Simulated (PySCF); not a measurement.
C3H9GeO4, charge -1, singlet, geometry from GFN2-xTB (a state made from the parent by changing its charge) (in this run its highest filled SCF level lies above zero, so its values depend strongly on the basis, on diffuse functions most of all); M062X/STO-3G run with PySCF.

PySCF was given this input:
```python
from pyscf import gto, scf, dft

mol = gto.M(
    atom='''
C    -0.33860840    2.53270765    0.66495267
O    -0.03258609    1.80528558   -0.48682740
Ge    0.03238452    0.01049353   -0.42612265
O     0.39234350   -0.82019717   -1.75650464
O    -1.60604307   -0.30801218    0.37061151
C    -2.01498146   -1.61302804    0.60951320
O     1.19261146   -0.28790595    1.01203731
C     2.25555038   -1.17215392    0.88852467
H    -0.25083182    3.59738312    0.41441413
H    -1.35623249    2.32791114    1.00773417
H     0.34958432    2.29953663    1.48185367
H    -1.84361177   -2.26370696   -0.25593975
H    -1.49165880   -2.05232233    1.46924223
H    -3.09117024   -1.59577069    0.82906912
H     2.14024487   -2.00220403    1.60160878
H     3.19818878   -0.65313396    1.11489220
H     2.32681310   -1.59200224   -0.11942727
''',
    basis='sto-3g',
    charge=-1,
    verbose=4,
)

mf = dft.RKS(mol)
mf.xc = 'm062x'
mf.kernel()
mf.analyze()
```

Task: Write the output that PySCF gives for this input, abridged.

Result: 
```
PySCF version 2.14.0

[INPUT] verbose = 4
[INPUT] num. atoms = 17
[INPUT] num. electrons = 92
[INPUT] charge = -1
[INPUT] spin (= nelec alpha-beta = 2S) = 0
[INPUT] symmetry False subgroup None
[INPUT] Mole.unit = angstrom
[INPUT] Symbol           X                Y                Z      unit          X                Y                Z       unit  Magmom
[...]
nuclear repulsion = 753.49949099093
number of shells = 38
number of NR pGTOs = 186
number of NR cGTOs = 62
basis = sto-3g
ecp = {}

******** <class 'pyscf.dft.rks.RKS'> ********
method = RKS
initial guess = minao
damping factor = 0
level_shift factor = 0
DIIS = <class 'pyscf.scf.diis.CDIIS'>
diis_start_cycle = 1
diis_space = 8
diis_damp = 0
SCF conv_tol = 1e-09
SCF conv_tol_grad = None
SCF max_cycles = 50
direct_scf = True
direct_scf_tol = 1e-13
XC library pyscf.dft.libxc version 7.1.2
    S. Lehtola, C. Steigemann, M. J. T. Oliveira, and M. A. L. Marques,  SoftwareX 7, 1–5 (2018)
XC functionals = m062x
    Y. Zhao and D. G. Truhlar,  Theor. Chem. Acc. 120, 215 (2008)
    Y. Zhao and D. G. Truhlar,  Theor. Chem. Acc. 120, 215 (2008)
radial grids:
    Treutler-Ahlrichs [JCP 102, 346 (1995); DOI:10.1063/1.469408] (M4) radial grids

becke partition: Becke, JCP 88, 2547 (1988); DOI:10.1063/1.454033
pruning grids: <function nwchem_prune>
grids dens level: 3
symmetrized grids: False
atomic radii adjust function: <function treutler_atomic_radii_adjust>
small_rho_cutoff = 0
Set gradient conv threshold to 3.16228e-05
Initial guess from minao.
tot grids = 207600
init E= -2466.45915219251
[...]
cycle= 1 E= -2467.57291099524  delta_E= -1.11  |g|= 0.905  |ddm|= 5.09
[...]
cycle= 2 E= -2467.71133011607  delta_E= -0.138  |g|= 0.84  |ddm|= 2.74
[...]
cycle= 3 E= -2467.90360091118  delta_E= -0.192  |g|= 0.296  |ddm|= 1.55
[...]
cycle= 4 E= -2467.93240746543  delta_E= -0.0288  |g|= 0.087  |ddm|= 0.579
[...]
cycle= 5 E= -2467.93493376756  delta_E= -0.00253  |g|= 0.00834  |ddm|= 0.129
[...]
cycle= 6 E= -2467.93496686124  delta_E= -3.31e-05  |g|= 0.00251  |ddm|= 0.0202
[...]
cycle= 7 E= -2467.93496984637  delta_E= -2.99e-06  |g|= 0.000741  |ddm|= 0.00571
[...]
cycle= 8 E= -2467.93497013663  delta_E= -2.9e-07  |g|= 0.000214  |ddm|= 0.00217
[...]
cycle= 9 E= -2467.93497015817  delta_E= -2.15e-08  |g|= 6.89e-05  |ddm|= 0.000596
[...]
cycle= 10 E= -2467.93497016026  delta_E= -2.09e-09  |g|= 7.42e-06  |ddm|= 0.000151
[...]
cycle= 11 E= -2467.93497016029  delta_E= -3.5e-11  |g|= 2.69e-06  |ddm|= 2.53e-05
[...]
Extra cycle  E= -2467.93497016029  delta_E= -2.73e-12  |g|= 2.4e-06  |ddm|= 7.43e-06
converged SCF energy = -2467.93497016029
**** SCF Summaries ****
Total Energy =                       -2467.934970160293233
Nuclear Repulsion Energy =             753.499490990929644
One-electron Energy =                -4973.987509427917757
Two-electron Energy =                 1752.553048276694881
Two-electron Coulomb Energy =         1887.400752029649311
DFT Exchange-Correlation Energy =     -134.847703752954487
HOMO-LUMO gap [eV] =                     9.944708163747597
**** MO energy ****
[...]
 ** Mulliken pop on meta-lowdin orthogonal AOs  **
 ** Mulliken pop  **
 ** Mulliken atomic charges  **
charge of    0C =     -0.05394
charge of    1O =     -0.31464
charge of    2Ge =      0.59738
charge of    3O =     -0.51887
charge of    4O =     -0.33163
charge of    5C =     -0.05013
charge of    6O =     -0.34192
charge of    7C =     -0.05400
charge of    8H =      0.00755
charge of    9H =      0.01481
charge of   10H =      0.01561
charge of   11H =      0.01038
charge of   12H =      0.00238
charge of   13H =      0.00417
charge of   14H =     -0.00372
charge of   15H =     -0.00311
charge of   16H =      0.01969

WARN: System has nonzero charge -1; the dipole moment is origin-dependent.
Location of origin: [0. 0. 0.]

Dipole moment(X, Y, Z, Debye): -0.35141,  0.27168,  2.11359
```
